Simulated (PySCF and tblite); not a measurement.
Values are calculated unless marked as measured or tabulated.
C8H5FOS, numbered as in [OH:1][c:2]1[cH:3][c:4]2[s:5][cH:6][cH:7][c:8]2[cH:9][c:10]1[F:11].

Free energies: PBE0-D3(BJ)/def2-SVP (IEF-PCM, dimethylsulfoxide) on GFN2-xTB structures plus GFN2-xTB thermal terms, symmetry and mirror images included. Conformers within 2.5 kcal/mol (GFN2-xTB free energy) were kept, 2 at most. (PySCF 2.14, tblite 0.8.)

Torsions listed: H1–O1–C2–C3.

```csv
conformer,shape,symmetry,E(GFN2) kcal/mol
1,180°,Cs,0.00
2,0°,Cs,2.29
```

Problem. Which of these conformers is the most populated at 298.15 K, and with what share?

Solution. Conformer 1, about 79 %.

Problem. Give the DFT energies and free energies relative to the lowest, and all weights.

Solution. 
```csv
conformer,shape,E(DFT) kcal/mol,G(298.15 K) kcal/mol,weight %
1,180°,0.00,0.00,78.6
2,0°,0.82,0.77,21.4
```

Problem. How does its share change from 250 K to 350 K?

Solution. From 83 % to 75 %; the mixing entropy goes from 0.92 to 1.12 cal/(mol K).


Conformer gaps in def2-SVP on xTB geometries can be 2 kcal/mol too large for S=O, P=O and other polar bonds.

Timing: the calculation behind this (16 atoms in its input) took 2.4 min (wall time) on one thread of Arm Neoverse N1. The host was shared, so the time is rough.
